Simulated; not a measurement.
Input (HF/def2-QZVPP):
A basis named .json is the Basis Set Exchange file of that set.

Input:
```yaml
crystal:
  periodic: [false, false, false]
  atoms:
    - {symbol: Y, position_ang: [0.46271799, 0.32774803, -0.25988959]}
    - {symbol: O, position_ang: [-0.56370607, 1.57863538, -1.16077715]}
    - {symbol: Cl, position_ang: [-0.79625606, -1.49477978, 1.14246537]}
basis:
  gaussian:
    orbitals: def2-QZVPP.json
hamiltonian:
  xc: hf
total_charge: -1
magnetization: {spin_polarized: true, initial_magnetization: 1}
```

Output:

```
Functional definition: HF
integrals: 0.10 GiB planned
1138 factors; their error is unknown
mean field: 0.86 GiB planned
mean field evaluation 1: about -15573.0170 eV, gradient 2.7e1 eV
mean field evaluation 2: about -15571.6361 eV, gradient 3.8e1 eV
mean field evaluation 4: about -15577.2035 eV, gradient 9.6e-1 eV
mean field evaluation 8: about -15577.2531 eV, gradient 1.5e-1 eV
mean field evaluation 16: about -15573.1113 eV, gradient 2.7e1 eV
mean field evaluation 32: about -15574.9665 eV, gradient 5.3e-1 eV
mean field evaluation 64: about -15575.4016 eV, gradient 8.5e-1 eV
mean field evaluation 96: about -15574.3149 eV, gradient 3.0e0 eV
mean field evaluation 128: about -15573.8545 eV, gradient 3.2e0 eV
mean field evaluation 160: about -15575.3431 eV, gradient 1.2e0 eV
mean field -15577.35094732 eV, -572.4570886065 hartree, gradient 2.6e-5 eV, S^2 0.751930; 0 other end points of the search recorded, 0 dependent functions left out
reference -15577.35094732 eV, -572.4570886065 hartree; 19, 18 occupied and 189, 190 virtual orbitals, 1138 factors
Total energy: -15577.35094732 eV, -572.4570886065 hartree
```

The spin state was set by rule; other spins were not relaxed.
